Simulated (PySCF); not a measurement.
PySCF input file for C₄H₃BrClF, SMILES C=C=C(Cl)[C@H](F)Br, B3LYP/def2-TZVP. Coordinates come from a B3LYP-D3(BJ)/def2-SVP optimisation. The structure was generated by enumeration; whether it is a known compound was not checked. Other conformers were not sampled.

```python
import numpy as np
from pyscf import gto, scf, dft, lo
from pyscf.data import radii
from pyscf.prop.polarizability import rks as pol

mol = gto.M(
    atom='''
    C     3.12901665   -0.60673347   -1.03293003
    C     1.89918751   -0.73827758   -0.61387765
    C     0.66095148   -0.86512476   -0.20443021
    Cl    0.20799736   -1.98376510    1.06632256
    C    -0.48423128   -0.08484550   -0.77819837
    F    -0.11918311    0.54369910   -1.91607929
    Br   -1.13327745    1.26915819    0.52246501
    H     3.51970595   -1.21375785   -1.85807792
    H     3.81024867    0.11965355   -0.57412881
    H    -1.35809712   -0.72582975   -0.96022068
    ''',
    basis='def2-TZVP',
    charge=0,
    spin=0,
    max_memory=1600,
    verbose=4,
)
mf = dft.RKS(mol, xc='b3lyp').density_fit(auxbasis='def2-universal-jkfit')
mf.grids.level = 3
mf.conv_tol = 1e-10
mf.max_cycle = 100
mf.kernel()
mf.analyze()

# [left out here: the lines that compute and print the populations, bond orders and multipoles]
```

Output:

```
PySCF version 2.14.0

[INPUT] verbose = 4
[INPUT] num. atoms = 10
[INPUT] num. electrons = 88
[INPUT] charge = 0
[INPUT] spin (= nelec alpha-beta = 2S) = 0
[INPUT] symmetry False subgroup None
[INPUT] Mole.unit = angstrom
[INPUT] Symbol           X                Y                Z      unit          X                Y                Z       unit  Magmom
[INPUT]  1 C      3.129016650000  -0.606733470000  -1.032930030000 AA    5.912984507704  -1.146560088907  -1.951954862539 Bohr   0.0
[INPUT]  2 C      1.899187510000  -0.738277580000  -0.613877650000 AA    3.588944253095  -1.395142430107  -1.160060632492 Bohr   0.0
[INPUT]  3 C      0.660951480000  -0.865124760000  -0.204430210000 AA    1.249017278826  -1.634848859980  -0.386317108487 Bohr   0.0
[INPUT]  4 Cl     0.207997360000  -1.983765100000   1.066322560000 AA    0.393058045033  -3.748772734470   2.015057598845 Bohr   0.0
[INPUT]  5 C     -0.484231280000  -0.084845500000  -0.778198370000 AA   -0.915064500148  -0.160334757902  -1.470581789883 Bohr   0.0
[INPUT]  6 F     -0.119183110000   0.543699100000  -1.916079290000 AA   -0.225223436574   1.027442393173  -3.620865091051 Bohr   0.0
[INPUT]  7 Br    -1.133277450000   1.269158190000   0.522465010000 AA   -2.141584003645   2.398361387849   0.987315778568 Bohr   0.0
[INPUT]  8 H      3.519705950000  -1.213757850000  -1.858077920000 AA    6.651280284502  -2.293669918041  -3.511258386902 Bohr   0.0
[INPUT]  9 H      3.810248670000   0.119653550000  -0.574128810000 AA    7.200326452788   0.226112439332  -1.084946211122 Bohr   0.0
[INPUT] 10 H     -1.358097120000  -0.725829750000  -0.960220680000 AA   -2.566431607361  -1.371619440562  -1.814554104344 Bohr   0.0

nuclear repulsion = 559.478319345385
number of shells = 96
number of NR pGTOs = 420
number of NR cGTOs = 258
basis = def2-TZVP
ecp = {}


[settings echo left out]
init E= -3288.28135447012
  HOMO = -0.275637329510875  LUMO = -0.104281904817052  gap/eV = 4.66282
 [note: this energy and gap belong to the initial guess; the converged energy is -3288.5151 hartree]
[...]
pop of  0 C 2s            1.00665
pop of  0 C 3s            0.00456
pop of  0 C 4s            0.00111
pop of  0 C 5s            0.00013
pop of  0 C 2px           1.06715
pop of  0 C 2py           1.06540
pop of  0 C 2pz           1.06864
pop of  0 C 3px           0.00652
pop of  0 C 3py           0.00296
pop of  0 C 3pz           0.00336
pop of  0 C 4px           0.00170
pop of  0 C 4py           0.00044
pop of  0 C 4pz           0.00056
pop of  0 C 3dxy          0.00089
pop of  0 C 3dyz          0.00190
pop of  0 C 3dz^2         0.00057
pop of  0 C 3dxz          0.00135
pop of  0 C 3dx2-y2       0.00195
pop of  0 C 4dxy          0.00023
pop of  0 C 4dyz          0.00004
pop of  0 C 4dz^2         0.00008
pop of  0 C 4dxz          0.00018
pop of  0 C 4dx2-y2       0.00004
pop of  0 C 4f-3          0.00032
pop of  0 C 4f-2          0.00062
pop of  0 C 4f-1          0.00033
pop of  0 C 4f+0          0.00034
pop of  0 C 4f+1          0.00034
pop of  0 C 4f+2          0.00034
pop of  0 C 4f+3          0.00052
pop of  1 C 1s            1.99988
pop of  1 C 2s            0.94447
pop of  1 C 3s            0.00687
pop of  1 C 4s            0.00096
pop of  1 C 5s            0.00024
pop of  1 C 2px           1.07132
pop of  1 C 2py           0.95821
pop of  1 C 2pz           0.96420
pop of  1 C 3px           0.00498
pop of  1 C 3py           0.00445
pop of  1 C 3pz           0.00440
pop of  1 C 4px           0.00110
pop of  1 C 4py           0.00030
pop of  1 C 4pz           0.00034
pop of  1 C 3dxy          0.00069
pop of  1 C 3dyz          0.00020
pop of  1 C 3dz^2         0.00056
pop of  1 C 3dxz          0.00128
pop of  1 C 3dx2-y2       0.00197
pop of  1 C 4dxy          0.00039
pop of  1 C 4dyz          0.00010
pop of  1 C 4dz^2         0.00013
pop of  1 C 4dxz          0.00032
pop of  1 C 4dx2-y2       0.00012
pop of  1 C 4f-3          0.00057
pop of  1 C 4f-2          0.00020
pop of  1 C 4f-1          0.00003
pop of  1 C 4f+0          0.00060
pop of  1 C 4f+1          0.00061
pop of  1 C 4f+2          0.00117
pop of  1 C 4f+3          0.00152
pop of  2 C 1s            1.99989
pop of  2 C 2s            0.96220
pop of  2 C 3s            0.00505
pop of  2 C 4s            0.00124
pop of  2 C 5s            0.00016
pop of  2 C 2px           1.04103
pop of  2 C 2py           1.00581
pop of  2 C 2pz           1.00042
pop of  2 C 3px           0.00476
pop of  2 C 3py           0.00382
pop of  2 C 3pz           0.00437
pop of  2 C 4px           0.00189
pop of  2 C 4py           0.00071
pop of  2 C 4pz           0.00095
pop of  2 C 3dxy          0.00164
pop of  2 C 3dyz          0.00280
pop of  2 C 3dz^2         0.00192
pop of  2 C 3dxz          0.00189
pop of  2 C 3dx2-y2       0.00193
pop of  2 C 4dxy          0.00025
pop of  2 C 4dyz          0.00028
pop of  2 C 4dz^2         0.00022
pop of  2 C 4dxz          0.00025
pop of  2 C 4dx2-y2       0.00027
pop of  2 C 4f-3          0.00045
pop of  2 C 4f-2          0.00069
pop of  2 C 4f-1          0.00079
pop of  2 C 4f+0          0.00046
pop of  2 C 4f+1          0.00032
pop of  2 C 4f+2          0.00082
pop of  2 C 4f+3          0.00051
pop of  3 Cl 1s           1.99999
pop of  3 Cl 2s           1.99968
pop of  3 Cl 3s           1.87268
pop of  3 Cl 4s           0.00309
pop of  3 Cl 5s           0.00019
pop of  3 Cl 2px          1.99992
pop of  3 Cl 2py          1.99991
pop of  3 Cl 2pz          1.99990
pop of  3 Cl 3px          1.91088
pop of  3 Cl 3py          1.65214
pop of  3 Cl 3pz          1.56761
pop of  3 Cl 4px          0.00276
pop of  3 Cl 4py          0.00284
pop of  3 Cl 4pz          0.00336
pop of  3 Cl 5px          0.00011
pop of  3 Cl 5py          0.00027
pop of  3 Cl 5pz          0.00028
pop of  3 Cl 6px          0.00016
pop of  3 Cl 6py          0.00008
pop of  3 Cl 6pz          0.00007
pop of  3 Cl 3dxy         0.00186
pop of  3 Cl 3dyz         0.00672
pop of  3 Cl 3dz^2        0.00440
pop of  3 Cl 3dxz         0.00198
pop of  3 Cl 3dx2-y2      0.00191
pop of  3 Cl 4dxy         0.00018
pop of  3 Cl 4dyz         0.00008
pop of  3 Cl 4dz^2        0.00008
pop of  3 Cl 4dxz         0.00026
pop of  3 Cl 4dx2-y2      0.00012
pop of  3 Cl 4f-3         0.00005
pop of  3 Cl 4f-2         0.00022
pop of  3 Cl 4f-1         0.00033
pop of  3 Cl 4f+0         0.00014
pop of  3 Cl 4f+1         0.00009
pop of  3 Cl 4f+2         0.00023
pop of  3 Cl 4f+3         0.00006
pop of  4 C 1s            1.99990
pop of  4 C 2s            1.01648
pop of  4 C 3s            0.00542
pop of  4 C 4s            0.00139
pop of  4 C 5s            0.00014
pop of  4 C 2px           1.05175
pop of  4 C 2py           0.91140
pop of  4 C 2pz           0.75535
pop of  4 C 3px           0.00617
pop of  4 C 3py           0.00573
pop of  4 C 3pz           0.00881
pop of  4 C 4px           0.00064
pop of  4 C 4py           0.00085
pop of  4 C 4pz           0.00088
pop of  4 C 3dxy          0.00354
pop of  4 C 3dyz          0.00407
pop of  4 C 3dz^2         0.00409
pop of  4 C 3dxz          0.00390
pop of  4 C 3dx2-y2       0.00218
pop of  4 C 4dxy          0.00017
pop of  4 C 4dyz          0.00046
pop of  4 C 4dz^2         0.00038
pop of  4 C 4dxz          0.00015
pop of  4 C 4dx2-y2       0.00026
pop of  4 C 4f-3          0.00059
pop of  4 C 4f-2          0.00082
pop of  4 C 4f-1          0.00066
pop of  4 C 4f+0          0.00023
pop of  4 C 4f+1          0.00020
pop of  4 C 4f+2          0.00014
pop of  4 C 4f+3          0.00011
pop of  5 F 1s            1.99996
pop of  5 F 2s            1.83733
pop of  5 F 3s            0.00440
pop of  5 F 4s            0.00059
pop of  5 F 5s            0.00003
pop of  5 F 2px           1.92225
pop of  5 F 2py           1.84809
pop of  5 F 2pz           1.63873
pop of  5 F 3px           0.00364
pop of  5 F 3py           0.00270
pop of  5 F 3pz           0.00170
pop of  5 F 4px           0.00013
pop of  5 F 4py           0.00014
pop of  5 F 4pz           0.00017
pop of  5 F 3dxy          0.00053
pop of  5 F 3dyz          0.00253
pop of  5 F 3dz^2         0.00228
pop of  5 F 3dxz          0.00143
pop of  5 F 3dx2-y2       0.00048
pop of  5 F 4dxy          0.00005
pop of  5 F 4dyz          0.00027
pop of  5 F 4dz^2         0.00023
pop of  5 F 4dxz          0.00015
pop of  5 F 4dx2-y2       0.00005
pop of  5 F 4f-3          0.00001
pop of  5 F 4f-2          0.00006
pop of  5 F 4f-1          0.00013
pop of  5 F 4f+0          0.00006
pop of  5 F 4f+1          0.00006
pop of  5 F 4f+2          0.00004
pop of  5 F 4f+3          0.00001
pop of  6 Br 1s           1.99997
pop of  6 Br 2s           1.99928
pop of  6 Br 3s           1.99807
pop of  6 Br 4s           1.93752
pop of  6 Br 5s           0.00236
pop of  6 Br 6s           0.00178
pop of  6 Br 2px          1.99998
pop of  6 Br 2py          1.99998
pop of  6 Br 2pz          1.99998
pop of  6 Br 3px          1.99977
pop of  6 Br 3py          1.99970
pop of  6 Br 3pz          1.99971
pop of  6 Br 4px          1.89825
pop of  6 Br 4py          1.59331
pop of  6 Br 4pz          1.64576
pop of  6 Br 5px          0.00238
pop of  6 Br 5py          0.00228
pop of  6 Br 5pz          0.00281
pop of  6 Br 6px          0.00020
pop of  6 Br 6py          0.00028
pop of  6 Br 6pz          0.00023
pop of  6 Br 3dxy         1.99993
pop of  6 Br 3dyz         1.99992
pop of  6 Br 3dz^2        1.99993
pop of  6 Br 3dxz         1.99993
pop of  6 Br 3dx2-y2      1.99993
pop of  6 Br 4dxy         0.00178
pop of  6 Br 4dyz         0.00359
pop of  6 Br 4dz^2        0.00115
pop of  6 Br 4dxz         0.00113
pop of  6 Br 4dx2-y2      0.00124
pop of  6 Br 5dxy         0.00015
pop of  6 Br 5dyz         0.00011
pop of  6 Br 5dz^2        0.00049
pop of  6 Br 5dxz         0.00025
pop of  6 Br 5dx2-y2      0.00026
pop of  6 Br 6dxy         0.00001
pop of  6 Br 6dyz         0.00003
pop of  6 Br 6dz^2        0.00002
pop of  6 Br 6dxz         0.00002
pop of  6 Br 6dx2-y2      0.00002
pop of  6 Br 4f-3         0.00010
pop of  6 Br 4f-2         0.00032
pop of  6 Br 4f-1         0.00032
pop of  6 Br 4f+0         0.00015
pop of  6 Br 4f+1         0.00009
pop of  6 Br 4f+2         0.00023
pop of  6 Br 4f+3         0.00016
pop of  7 H 1s            0.83975
pop of  7 H 2s            0.00600
pop of  7 H 3s            0.00303
pop of  7 H 2px           0.00018
pop of  7 H 2py           0.00035
pop of  7 H 2pz           0.00053
pop of  8 H 1s            0.83853
pop of  8 H 2s            0.00605
pop of  8 H 3s            0.00305
pop of  8 H 2px           0.00036
pop of  8 H 2py           0.00045
pop of  8 H 2pz           0.00025
pop of  9 H 1s            0.84581
pop of  9 H 2s            0.00651
pop of  9 H 3s            0.00377
pop of  9 H 2px           0.00091
pop of  9 H 2py           0.00041
pop of  9 H 2pz           0.00042
 [note: PySCF takes these on meta-Lowdin orbitals]
 ** Mulliken atomic charges  **
charge of    0C =     -0.23909
charge of    1C =      0.02785
charge of    2C =     -0.04780
charge of    3Cl =     -0.03463
charge of    4C =      0.21311
charge of    5F =     -0.26822
charge of    6Br =     -0.09485
charge of    7H =      0.15016
charge of    8H =      0.15131
charge of    9H =      0.14217
Dipole moment(X, Y, Z, Debye):  1.54507, -0.99705, -0.90466
Mulliken charges [-0.2445  0.0707 -0.041  -0.0823  0.1639 -0.1807 -0.1109  0.1486  0.1503
  0.126 ] spin [0. 0. 0. 0. 0. 0. 0. 0. 0. 0.]
lowdin charges [-0.1542 -0.0738 -0.4753  0.4022 -0.5347  0.1728  0.2368  0.1449  0.1457
  0.1356] spin [0. 0. 0. 0. 0. 0. 0. 0. 0. 0.]
meta_lowdin charges [-0.2391  0.0278 -0.0478 -0.0346  0.2131 -0.2682 -0.0948  0.1502  0.1513
  0.1422] spin [0. 0. 0. 0. 0. 0. 0. 0. 0. 0.]
IAO charges [-0.2994  0.0352 -0.0741 -0.0131  0.1631 -0.2798 -0.0653  0.1795  0.1807
  0.1731] spin [0. 0. 0. 0. 0. 0. 0. 0. 0. 0.]
bond order C1-C2: Mayer 1.955, Wiberg (Lowdin) 2.163
bond order C1-C3: Mayer 0.060, Wiberg (Lowdin) 0.324
bond order C2-C3: Mayer 1.851, Wiberg (Lowdin) 1.943
bond order C2-Cl4: Mayer 0.012, Wiberg (Lowdin) 0.213
bond order C3-Cl4: Mayer 1.085, Wiberg (Lowdin) 1.609
bond order C2-C5: Mayer 0.040, Wiberg (Lowdin) 0.231
bond order C3-C5: Mayer 0.953, Wiberg (Lowdin) 1.212
bond order Cl4-C5: Mayer 0.047, Wiberg (Lowdin) 0.142
bond order C3-F6: Mayer -0.029, Wiberg (Lowdin) 0.110
bond order C5-F6: Mayer 1.073, Wiberg (Lowdin) 1.735
bond order C3-Br7: Mayer 0.008, Wiberg (Lowdin) 0.155
bond order C5-Br7: Mayer 1.042, Wiberg (Lowdin) 1.474
bond order C1-H8: Mayer 0.929, Wiberg (Lowdin) 0.864
bond order C2-H8: Mayer 0.004, Wiberg (Lowdin) 0.128
bond order C1-H9: Mayer 0.928, Wiberg (Lowdin) 0.863
bond order C2-H9: Mayer 0.004, Wiberg (Lowdin) 0.128
bond order C5-H10: Mayer 0.962, Wiberg (Lowdin) 0.857
dipole / D [ 1.5451 -0.997  -0.9047] traceless quadrupole (Buckingham) / D A [[ 9.2997  1.3439 -3.1445]
 [ 1.3439 -5.2585  4.5155]
 [-3.1445  4.5155 -4.0412]]
ESP charges [-0.557   0.2728 -0.1057 -0.0545 -0.0954 -0.0871 -0.0747  0.2394  0.2465
  0.2156]
Isotropic polarizability 85.8055919434
Polarizability anisotropy 35.9455667001
 [note: both in bohr^3. This anisotropy is taken from the diagonal elements alone, in the input frame; the off-diagonal ones (xy -7.20, xz -23.60, yz -0.73) are left out, so the true, rotation-invariant anisotropy is considerably larger]
```

The run converged.

Cost: about 2.4 core-minutes (a rough figure).
